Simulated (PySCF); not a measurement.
Someone meant to run DF-MP2/def2-SVP (PySCF) on H7OSi2 (SMILES [SiH3][OH+][SiH3]), charge +1, singlet, geometry from GFN2-xTB.

The PySCF input:
```python
from pyscf import gto, scf, mp

mol = gto.M(
    atom='''
Si    1.572886   -0.325796    0.432653
O     0.045220   -0.200254   -0.519360
Si   -1.596613    0.445933   -0.139849
H     2.514900   -0.407955   -0.673236
H     1.510345    0.926563    1.163955
H     1.342425   -1.541629    1.196600
H     0.081486   -0.674743   -1.359114
H    -2.193214   -0.671831    0.573992
H    -2.057643    0.684741   -1.499104
H    -1.227876    1.604961    0.652527
''',
    basis='def2-svp',
    charge=1,
    spin=0,
    verbose=4,
)

mf = scf.RHF(mol)
mf = mf.density_fit(auxbasis='def2-universal-jkfit')
mf.kernel()

pt = mp.MP2(mf)
pt.kernel()
pt.frozen = 11
print('E(MP2) = %.10f' % pt.e_tot)
```

Output, abridged:

```
PySCF version 2.14.0

[INPUT] verbose = 4
[INPUT] num. atoms = 10
[INPUT] num. electrons = 42
[INPUT] charge = 1
[INPUT] spin (= nelec alpha-beta = 2S) = 0
[INPUT] symmetry False subgroup None
[INPUT] Mole.unit = angstrom
[INPUT] Symbol           X                Y                Z      unit          X                Y                Z       unit  Magmom
[INPUT]  1 Si     1.572886000000  -0.325796000000   0.432653000000 AA    2.972323765163  -0.615665212479   0.817595676971 Bohr   0.0
[INPUT]  2 O      0.045220000000  -0.200254000000  -0.519360000000 AA    0.085453415353  -0.378425215349  -0.981448160054 Bohr   0.0
[INPUT]  3 Si    -1.596613000000   0.445933000000  -0.139849000000 AA   -3.017161296920   0.842691239906  -0.264276308794 Bohr   0.0
[INPUT]  4 H      2.514900000000  -0.407955000000  -0.673236000000 AA    4.752472230669  -0.770923221147  -1.272231657198 Bohr   0.0
[INPUT]  5 H      1.510345000000   0.926563000000   1.163955000000 AA    2.854138403606   1.750950307155   2.199556171318 Bohr   0.0
[INPUT]  6 H      1.342425000000  -1.541629000000   1.196600000000 AA    2.536815592769  -2.913256595687   2.261246280655 Bohr   0.0
[INPUT]  7 H      0.081486000000  -0.674743000000  -1.359114000000 AA    0.153986222986  -1.275079474467  -2.568353232062 Bohr   0.0
[INPUT]  8 H     -2.193214000000  -0.671831000000   0.573992000000 AA   -4.144573792562  -1.269576591993   1.084687677691 Bohr   0.0
[INPUT]  9 H     -2.057643000000   0.684741000000  -1.499104000000 AA   -3.888381732128   1.293972956261  -2.832895992240 Bohr   0.0
[INPUT] 10 H     -1.227876000000   1.604961000000   0.652527000000 AA   -2.320349354926   3.032936730608   1.233097318884 Bohr   0.0

nuclear repulsion = 163.673376492217
number of shells = 43
number of NR pGTOs = 145
number of NR cGTOs = 85
basis = def2-svp
ecp = {}

******** <class 'pyscf.df.df_jk.DFRHF'> ********
method = DFRHF
initial guess = minao
damping factor = 0
level_shift factor = 0
DIIS = <class 'pyscf.scf.diis.CDIIS'>
diis_start_cycle = 1
diis_space = 8
diis_damp = 0
SCF conv_tol = 1e-09
SCF conv_tol_grad = None
SCF max_cycles = 50
direct_scf = False
Set gradient conv threshold to 3.16228e-05
Initial guess from minao.
******** <class 'pyscf.df.df.DF'> ********
auxbasis = def2-universal-jkfit
init E= -656.376240863933
  HOMO = -0.381284624473138  LUMO = 0.00149385945470337  gap/eV = 10.41593
cycle= 1 E= -656.292961885717  delta_E= 0.0833  |g|= 0.409  |ddm|= 2.59
  HOMO = -0.69162149037867  LUMO = -0.120858992841742  gap/eV = 15.53124
cycle= 2 E= -656.353526344462  delta_E= -0.0606  |g|= 0.117  |ddm|= 0.533
  HOMO = -0.677362760376602  LUMO = -0.0989391390360037  gap/eV = 15.73971
cycle= 3 E= -656.357105736273  delta_E= -0.00358  |g|= 0.0567  |ddm|= 0.126
  HOMO = -0.671033111976419  LUMO = -0.0915835429919549  gap/eV = 15.76763
cycle= 4 E= -656.3578219047  delta_E= -0.000716  |g|= 0.0077  |ddm|= 0.0474
  HOMO = -0.672890339173235  LUMO = -0.0928573208498991  gap/eV = 15.78350
cycle= 5 E= -656.357845098146  delta_E= -2.32e-05  |g|= 0.00117  |ddm|= 0.0115
  HOMO = -0.673000407149306  LUMO = -0.0929347670040825  gap/eV = 15.78439
cycle= 6 E= -656.357845964787  delta_E= -8.67e-07  |g|= 0.000276  |ddm|= 0.00272
  HOMO = -0.673019742423286  LUMO = -0.0929405130577887  gap/eV = 15.78476
cycle= 7 E= -656.357846011539  delta_E= -4.68e-08  |g|= 5.85e-05  |ddm|= 0.00063
  HOMO = -0.673011628433473  LUMO = -0.092934302825471  gap/eV = 15.78471
cycle= 8 E= -656.35784601354  delta_E= -2e-09  |g|= 9.96e-06  |ddm|= 0.000119
  HOMO = -0.673011049296  LUMO = -0.0929341424007775  gap/eV = 15.78470
cycle= 9 E= -656.357846013594  delta_E= -5.37e-11  |g|= 1.41e-06  |ddm|= 2.37e-05
  HOMO = -0.673010870281734  LUMO = -0.0929339544760861  gap/eV = 15.78470
Extra cycle  E= -656.357846013596  delta_E= -2.84e-12  |g|= 5.05e-07  |ddm|= 2.99e-06
converged SCF energy = -656.357846013596

******** <class 'pyscf.mp.dfmp2.DFRMP2'> ********
nocc = 21, nmo = 85
E(DFRMP2) = -656.766326044118  E_corr = -0.408480030521961
E(SCS-DFRMP2) = -656.777649291469  E_corr = -0.419803277872944
E_corr(same-spin) = -0.0811993370231636
E_corr(oppo-spin) = -0.327280693498797
E(MP2) = -656.7663260441
```

Task: Diagnose this run.

Result: frozen was set behind kernel(). The run ends without an error, but with the wrong result: -656.76633 Eh against -656.74413 Eh for the correct input (-13.93 kcal/mol). Signs: MP2 correlation energy -0.4085 Eh in place of -0.3863 Eh. Mend: set it ahead of kernel().
```diff
-pt = mp.MP2(mf)
+pt = mp.MP2(mf, frozen=11)
 pt.kernel()
-pt.frozen = 11
 print('E(MP2) = %.10f' % pt.e_tot)
```
